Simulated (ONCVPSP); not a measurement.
# Building the ONCV potential for Po (PBEsol, scalar-relativistic).

ONCVPSP 4.0.1 was run on this input:

```
# ATOM AND REFERENCE CONFIGURATION
# atsym  z   nc   nv     iexc    psfile
  Po 84.00   12    3  -116133      upf
#
#   n    l    f
    1    0    2.00
    2    0    2.00
    2    1    6.00
    3    0    2.00
    3    1    6.00
    3    2   10.00
    4    0    2.00
    4    1    6.00
    4    2   10.00
    4    3   14.00
    5    0    2.00
    5    1    6.00
    5    2   10.00
    6    0    2.00
    6    1    2.00
#
# PSEUDOPOTENTIAL AND OPTIMIZATION
# lmax
    2
#
#   l,   rc,      ep,       ncon, nbas, qcut
    0    1.80    0.00    3    7    3.60
    1    2.15    0.00    4    8    3.10
    2    1.30    0.00    4    8    8.20
#
# LOCAL POTENTIAL
# lloc, lpopt,  rc(5),   dvloc0
    4    5    0.90   -1.00
#
# VANDERBILT-KLEINMAN-BYLANDER PROJECTORs
# l, nproj, debl
    0    3    1.60
    1    1    3.20
    2    2    0.80
#
# MODEL CORE CHARGE
# icmod, fcfact, rcfact
    0    0.00    0.00
#
# LOG DERIVATIVE ANALYSIS
# epsh1, epsh2, depsh
   -3.00    5.00    0.02
#
# OUTPUT GRID
# rlmax, drl
    6.00    0.01
#
# TEST CONFIGURATIONS
# ncnf
    4
# nvcnf
#   n    l    f
    3
    5    2   10.00
    6    0    2.00
    6    1    4.00
#
    3
    5    2   10.00
    6    0    2.00
    6    1    3.00
#
    3
    5    2   10.00
    6    0    2.00
    6    1    1.00
#
    3
    5    2   10.00
    6    0    2.00
    6    1    0.00
#
```

Command:

```bash
oncvpsp.x < Po.dat > Po.out
```

Output (shortened: citation, most of the input echo, consistency checks and plot data are left out):

```
ONCVPSP  (Optimized Norm-Conservinng Vanderbilt PSeudopotential)
scalar-relativistic version 4.0.1

#   n    l    f        energy (Ha)
    1    0    2.00    -3.4278877E+03
    2    0    2.00    -6.1923449E+02
    2    1    6.00    -5.2821132E+02
    3    0    2.00    -1.5079593E+02
    3    1    6.00    -1.2489318E+02
    3    2   10.00    -9.9313062E+01
    4    0    2.00    -3.5577535E+01
    4    1    6.00    -2.7094617E+01
    4    2   10.00    -1.7536926E+01
    4    3   14.00    -7.0424201E+00
    5    0    2.00    -6.9941023E+00
    5    1    6.00    -4.5764363E+00
    5    2   10.00    -1.8917571E+00
    6    0    2.00    -1.2521122E+00
    6    1    2.00    -7.7972766E-01

Reference configufation results
  iterations    22
  all-electron total energy (Ha)   -2.21859317D+04

Begin loop to  construct optimized pseudo wave functions
and semi-local pseudopoentials for all angular momenta

   Wellstate for l =  0  n =  8
     eigenvalue =   0.3479
     asymptotic potential =   0.8479
     half-point radius =  5.3867

   Wellstate for l =  0  n =  8
     eigenvalue =   1.9479
     asymptotic potential =   2.4479
     half-point radius =  3.1299

Calculating optimized projector #   1

 for l=   0

    Fraction of norm inside rc  0.421277
    Optimizing pswf for qcut=   3.60 a_B^-1,  ecut=   6.47 Ha
    Residual kinetic energy error=  3.62D-03 Ha

    Energy error per electron        Cutoff
         Ha          eV             Ha
         0.01000     0.27211        5.46
         0.00100     0.02721       13.21
         0.00010     0.00272       40.24
         0.00001     0.00027       74.57

Calculating optimized projector #   2

 for l=   0

    Fraction of norm inside rc  0.065095
    Optimizing pswf for qcut=   3.60 a_B^-1,  ecut=   6.47 Ha
    Residual kinetic energy error=  2.94D-03 Ha

    Energy error per electron        Cutoff
         Ha          eV             Ha
         0.01000     0.27211        5.29
         0.00100     0.02721        9.29
         0.00010     0.00272       38.42
         0.00001     0.00027       79.48

Calculating optimized projector #   3

 for l=   0

    Fraction of norm inside rc  0.062781
    Optimizing pswf for qcut=   3.60 a_B^-1,  ecut=   6.47 Ha
    Residual kinetic energy error=  2.77D-02 Ha

    Energy error per electron        Cutoff
         Ha          eV             Ha
         0.01000     0.27211        7.65
         0.00100     0.02721       21.46
         0.00010     0.00272       57.78
         0.00001     0.00027       73.14

Calculating optimized projector #   1

 for l=   1

    Fraction of norm inside rc  0.376961
    Optimizing pswf for qcut=   3.10 a_B^-1,  ecut=   4.82 Ha
    Residual kinetic energy error=  5.76D-03 Ha

    Energy error per electron        Cutoff
         Ha          eV             Ha
         0.01000     0.27211        3.83
         0.00100     0.02721       13.92
         0.00010     0.00272       39.55
         0.00001     0.00027       46.08

WARNING wellstate: negative energy specified for n= 6 l=  2
WARNING scattering state with energy  0.25000000
WARNING will be used for the first projector

   Wellstate for l =  2  n =  7
     eigenvalue =   0.2500
     asymptotic potential =   0.7500
     half-point radius =  5.6066

Calculating optimized projector #   1

 for l=   2

    Fraction of norm inside rc  0.674452
    Optimizing pswf for qcut=   8.21 a_B^-1,  ecut=  33.68 Ha
    Residual kinetic energy error=  3.63D-05 Ha

    Energy error per electron        Cutoff
         Ha          eV             Ha
         0.01000     0.27211       22.57
         0.00100     0.02721       27.83
         0.00010     0.00272       31.91
         0.00001     0.00027       45.15

Calculating optimized projector #   2

 for l=   2

    Fraction of norm inside rc  0.031454
    Optimizing pswf for qcut=   8.21 a_B^-1,  ecut=  33.68 Ha
    Residual kinetic energy error=  7.05D-06 Ha

    Energy error per electron        Cutoff
         Ha          eV             Ha
         0.01000     0.27211       17.32
         0.00100     0.02721       23.65
         0.00010     0.00272       28.81
         0.00001     0.00027       33.29

Construct Vanderbilt / Kleinmman-Bylander projectors

B matrix Hermiticity error, ll=   0
   1   2   -1.2249E-04
   1   3   -2.8840E-04
   2   3   -7.1357E-05

  Orthonormal projector coefficients  3.9986E+01  9.5778E+00  1.2072E+00

B matrix Hermiticity error, ll=   2
   1   2   -2.5315E-04

  Orthonormal projector coefficients  1.2262E+01  1.5007E+00

Pseudoatom total energy  -81.454755

Diagnostic tests using Vanderbilt-Kleinman-Bylander pseudopotentials
  1 or more projectors used as specified by nproj input data

   l    rcore       rmatch      e in        delta e   norm test  slope test

   0   1.8048040   1.8596017  -1.2521122   0.0000464   1.0000415   1.0005270
   0   1.8048040   1.8596017   0.3478878   0.0001950   1.0003339   1.0003339
   0   1.8048040   1.8596017   1.9478878  -0.0000110   1.0004349   1.0004349

   1   2.1595808   2.2251504  -0.7797277  -0.0000007   1.0000014   1.0000557

   2   1.3065892   1.3462601  -1.8917571  -0.0000093   1.0002017   1.0002365
   2   1.3065892   1.3462601   0.2500000   0.0000168   1.0005282   1.0005282

 Testing for bound ghosts
   n   l    E NL Schr. Eq   E Basis Diag.   E Cutoff

       0                       -8.398664     80.07  WARNING - GHOST(-)
   1   0       -1.252066       -1.251458     80.07

       1                      -11.488834     47.34  WARNING - GHOST(-)
   2   1       -0.779728       -0.778741     47.34

   3   2       -1.891766       -1.891263    201.91

 Testing for highly-localized positive-energy ghosts
       l    <radius>/rc     E Basis Diag.   E Cutoff

       0        0.364079        3.662794     80.07  WARNING - GHOST(+)

       0        0.951617       39.134258     80.07  WARNING - GHOST(+)

Test configuration 0

   n   l     f        eae           eps        diff
   1   0  2.0000-3427.88769033
   2   0  2.0000 -619.23449074
   2   1  6.0000 -528.21132166
   3   0  2.0000 -150.79593103
   3   1  6.0000 -124.89318340
   3   2 10.0000  -99.31306236
   4   0  2.0000  -35.57753457
   4   1  6.0000  -27.09461700
   4   2 10.0000  -17.53692596
   4   3 14.0000   -7.04242010
   5   0  2.0000   -6.99410231
   5   1  6.0000   -4.57643627
   5   2 10.0000   -1.89175714   -1.89176643   -9.29D-06
   6   0  2.0000   -1.25211221   -1.25206583    4.64D-05
   6   1  2.0000   -0.77972766   -0.77972833   -6.73D-07

    Total energies and differences
      AE_ref= -2.21859317D+04  AE_tst= -2.21859317D+04  dif=  0.00D+00
      PS_ref= -8.14547549D+01  PS_tst= -8.14547549D+01  dif=  2.84D-14
      PSP excitation error= -2.84D-14

Test configuration 1

   n   l     f        eae           eps        diff
   1   0  2.0000-3427.20396742
   2   0  2.0000 -618.55362372
   2   1  6.0000 -527.53022536
   3   0  2.0000 -150.11610837
   3   1  6.0000 -124.21334343
   3   2 10.0000  -98.63328250
   4   0  2.0000  -34.89846345
   4   1  6.0000  -26.41564097
   4   2 10.0000  -16.85808989
   4   3 14.0000   -6.36374550
   5   0  2.0000   -6.31776185
   5   1  6.0000   -3.90074589
   5   2 10.0000   -1.22023843   -1.22564012   -5.40D-03
   6   0  2.0000   -0.62372110   -0.62475628   -1.04D-03
   6   1  4.0000   -0.20761349   -0.20818316   -5.70D-04

    Total energies and differences
      AE_ref= -2.21859317D+04  AE_tst= -2.21868981D+04  dif= -9.66D-01
      PS_ref= -8.14547549D+01  PS_tst= -8.24223663D+01  dif= -9.68D-01
      PSP excitation error=  1.18D-03

Test configuration 2

   n   l     f        eae           eps        diff
   1   0  2.0000-3427.52236810
   2   0  2.0000 -618.87104183
   2   1  6.0000 -527.84772502
   3   0  2.0000 -150.43318135
   3   1  6.0000 -124.53042322
   3   2 10.0000  -98.95033808
   4   0  2.0000  -35.21530021
   4   1  6.0000  -26.73244885
   4   2 10.0000  -17.17485267
   4   3 14.0000   -6.68045626
   5   0  2.0000   -6.63374059
   5   1  6.0000   -4.21654783
   5   2 10.0000   -1.53465581   -1.53789612   -3.24D-03
   6   0  2.0000   -0.92110507   -0.92175525   -6.50D-04
   6   1  3.0000   -0.47839138   -0.47878314   -3.92D-04

    Total energies and differences
      AE_ref= -2.21859317D+04  AE_tst= -2.21865583D+04  dif= -6.27D-01
      PS_ref= -8.14547549D+01  PS_tst= -8.20818602D+01  dif= -6.27D-01
      PSP excitation error=  5.09D-04

Test configuration 3

   n   l     f        eae           eps        diff
   1   0  2.0000-3428.29149049
   2   0  2.0000 -619.63542625
   2   1  6.0000 -528.61247779
   3   0  2.0000 -151.19575757
   3   1  6.0000 -125.29302408
   3   2 10.0000  -99.71285712
   4   0  2.0000  -35.97651529
   4   1  6.0000  -27.49348708
   4   2 10.0000  -17.93564375
   4   3 14.0000   -7.44096231
   5   0  2.0000   -7.39002599
   5   1  6.0000   -4.97151542
   5   2 10.0000   -2.28243311   -2.27891316    3.52D-03
   6   0  2.0000   -1.60783444   -1.60713514    6.99D-04
   6   1  1.0000   -1.10361157   -1.10340331    2.08D-04

    Total energies and differences
      AE_ref= -2.21859317D+04  AE_tst= -2.21849921D+04  dif=  9.40D-01
      PS_ref= -8.14547549D+01  PS_tst= -8.05148576D+01  dif=  9.40D-01
      PSP excitation error= -3.26D-04

Test configuration 4

   n   l     f        eae           eps        diff
   1   0  2.0000-3428.72882874
   2   0  2.0000 -620.06881722
   2   1  6.0000 -529.04616814
   3   0  2.0000 -151.62759164
   3   1  6.0000 -125.72487596
   3   2 10.0000 -100.14465269
   4   0  2.0000  -36.40713818
   4   1  6.0000  -27.92395009
   4   2 10.0000  -18.36589153
   4   3 14.0000   -7.87096330
   5   0  2.0000   -7.81630033
   5   1  6.0000   -5.39650143
   5   2 10.0000   -2.70115042   -2.69522912    5.92D-03
   6   0  2.0000   -1.98253724   -1.98190066    6.37D-04

    Total energies and differences
      AE_ref= -2.21859317D+04  AE_tst= -2.21837198D+04  dif=  2.21D+00
      PS_ref= -8.14547549D+01  PS_tst= -7.92418741D+01  dif=  2.21D+00
      PSP excitation error= -1.02D-03
```

Note: ghosts flagged at negative energy: s at -228.5 eV, p at -312.6 eV; GHOST(+) flagged for s at 99.7 eV. A true bound ghost makes a file unfit for plane-wave use.

The run took about 4.9 s on one core of a shared server CPU.
